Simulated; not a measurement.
Intended: CH5AlO2, singlet, geometry from GFN2-xTB (such geometries of metal compounds can be far from the true shape), WB97X/6-31G* in the program.

The input:
Input:
```yaml
crystal:
  periodic: [false, false, false]
  atoms:
    - {symbol: Al, position: [0.07749548, 0.07275953, 0.00557869]}
    - {symbol: C, position_ang: [-1.42912426, -1.22415675, -0.13625489]}
    - {symbol: H, position_ang: [-1.10357429, -2.14553357, -0.61524509]}
    - {symbol: H, position_ang: [-2.25578416, -0.81633085, -0.71240214]}
    - {symbol: H, position_ang: [-1.80016565, -1.49817487, 0.84929070]}
    - {symbol: O, position_ang: [-0.03916589, 1.51144195, -0.78735585]}
    - {symbol: H, position_ang: [-0.09952938, 2.33824639, -1.24017123]}
    - {symbol: O, position_ang: [1.37525186, -0.37239246, 0.91660087]}
    - {symbol: H, position_ang: [2.13766999, -0.59153638, 1.42957391]}
basis:
  gaussian:
    orbitals: 6-31G*
hamiltonian:
  xc: {name: wB97X}
```

The log (banner, timings and long lists left out):

```
Error: invalid value for `crystal.atoms`: an atom of a molecule in open space has symbol and position_ang alone
```

Question: What went wrong, and how is it mended?

Answer: position was typed without its unit. The program stops before any SCF cycle: `Error: invalid value for 'crystal.atoms': an atom of a molecule in open space has symbol and position_ang alone`. Mend: position_ang.
```diff
   atoms:
-    - {symbol: Al, position: [0.07749548, 0.07275953, 0.00557869]}
+    - {symbol: Al, position_ang: [0.07749548, 0.07275953, 0.00557869]}
```
The mended run converges to -434.01133 Eh.
